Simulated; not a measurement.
Reactions of CH6AlBrSi (`[CH3][AlH][SiH2]Br`).

Isolated molecules relaxed with PBE0-D4/def2-TZVP; ΔE leaves out vibrations. CCSD(T)/CBS adds triple-zeta CCSD(T) − MP2 to the extrapolated MP2 energy (def2 sets, frozen cores). This one scheme is used for every species. Functionals use def2-TZVPP. def2 core potentials past Kr. For Br, Sb, Se outer-core shells are correlated without core-valence functions, which leaves a few kJ/mol of doubt a bond. Scalar relativity is left out up to krypton. One conformer a species, not always the lowest. Close contacts that the SMILES don't draw, and that count in the energies: Br···Al 2.67 Å in `[CH3][AlH][SiH2]Br`; H···Al 1.98 Å in `[CH3][AlH][SiH2]S[SiH3]`.

| reaction | ωB97X-V (kcal/mol) |
| --- | --- |
| `[CH3][AlH][SiH2]Br` + `C#CO[SiH3]` → `C#C[O][AlH][CH3]` + `[SiH3][SiH2]Br` | -16.3 |
| `[CH3][AlH][SiH2]Br` + H₂Se → `[CH3][AlH][SiH2][SeH]` + HBr | 8.5 |
| `[CH3][AlH][SiH2]Br` + `C=N` → `C=[N][AlH][SiH2]Br` + CH₄ | -20.6 |
| `[CH3][AlH][SiH2]Br` + `COCC#N` → `CO[SiH2][AlH][CH3]` + `N#CCBr` | 5.0 |
| `[CH3][AlH][SiH2]Br` + `Cl[SiH2][SbH2]` → `[CH3][AlH][SiH2][SbH2]` + `Cl[SiH2]Br` | -3.9 |
| `[CH3][AlH][SiH2]Br` + CH₃OH → `CO[SiH2][AlH][CH3]` + HBr | 5.2 |
| `[CH3][AlH][SiH2]Br` + `C=CCl` → `C=C[SiH2]Br` + `[CH3][AlH][Cl]` | -52.9 |
| `[CH3][AlH][SiH2]Br` → `[SiH3][CH2][AlH][Br]` | -19.4 |
| `[CH3][AlH][SiH2]Br` + `C[SiH2]S[SiH3]` → `[CH3][AlH][SiH2]S[SiH3]` + `C[SiH2]Br` | -3.3 |
| `[CH3][AlH][SiH2]Br` + CH₃SH → `[CH3][AlH][S]C` + `[SiH3]Br` | -24.6 |

Task: Give the CCSD(T)/CBS values in the same order. (Best estimate.)

Result: the program gave: -15.6, 8.3, -20.1, 4.5, -5.6, 6.3, -54.0, -19.6, -3.5, -25.1 kcal/mol.

Largest T1 diagnostic: 0.014, for `[CH3][AlH][SiH2][SbH2]`.

Wall times of runs on species here (2 to 14 atoms): PBE0-D4/def2-TZVPP single point (27 runs), 0.25 to 6 s each; PBE0-D4/def2-TZVP vibrational analysis (24 runs), 1.7 s to 5.5 min each. They ran on 2 to 4 threads of various AMD EPYC, Arm Neoverse and Intel Xeon processors (where recorded). Some hosts were shared, so the times are rough. The program was a development build.
